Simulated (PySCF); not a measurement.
## A survey of 17O NMR shifts

Theoretical values (PySCF 2.14): GFN2-xTB structure, shieldings: GIAO PBE0/pcSseg-1. No solvent, no relativistic terms, one averaged value for each set of equivalent atoms, one conformer.

Shieldings were converted by a linear fit to measured shifts: 17O (scatter 10.7 ppm rms, 12.2 ppm with the 3 outliers that the fit left out vs liquid water, solution or neat liquid). Occasional misses reach two or three times the rms, and more in compound classes unlike the fitted ones.

Q: Give the 17O shifts of `C=CC[Si](O)(O)[SiH2]C`, `C=CC[Si](O)(O)C[SiH3]`, `CO[Si@@]([SiH3])(P)O[SiH3]`, `[SiH3]C[SiH]1OCCCO1`, `[SiH3]O[C@H]1COCC[SiH2]1`, `CCO[Si@@H]([SiH3])C#N`.

A: 
```csv
compound,environment,δ (ppm)
C=CC[Si](O)(O)[SiH2]C,"oxygen bonded to Si, H (×2)",21.7
C=CC[Si](O)(O)C[SiH3],"oxygen bonded to Si, H (×2)",3.9
[CH3:1][O:2][Si@@:3]([SiH3:4])([PH2:5])[O:6][SiH3:7],O6: oxygen bonded to 2 Si,21.9
[CH3:1][O:2][Si@@:3]([SiH3:4])([PH2:5])[O:6][SiH3:7],"O2: oxygen bonded to C, Si",21.2
[SiH3]C[SiH]1OCCCO1,"oxygen bonded to C, Si, in a 6-membered ring (×2)",1.9
[SiH3:1][O:2][C@H:3]1[CH2:4][O:5][CH2:6][CH2:7][SiH2:8]1,O5: ether oxygen,9.0
[SiH3:1][O:2][C@H:3]1[CH2:4][O:5][CH2:6][CH2:7][SiH2:8]1,"O2: oxygen bonded to C, Si",-33.3
CCO[Si@@H]([SiH3])C#N,"oxygen bonded to C, Si",-7.1
```

Timing: 6 timed runs behind this (PBE0/pcSseg-1 NMR shielding; inputs of 16 to 20 atoms) took 26 s to 2 min of wall time each (median 61 s), on one thread of various Arm Neoverse and Intel Xeon processors. The hosts were shared with other jobs.
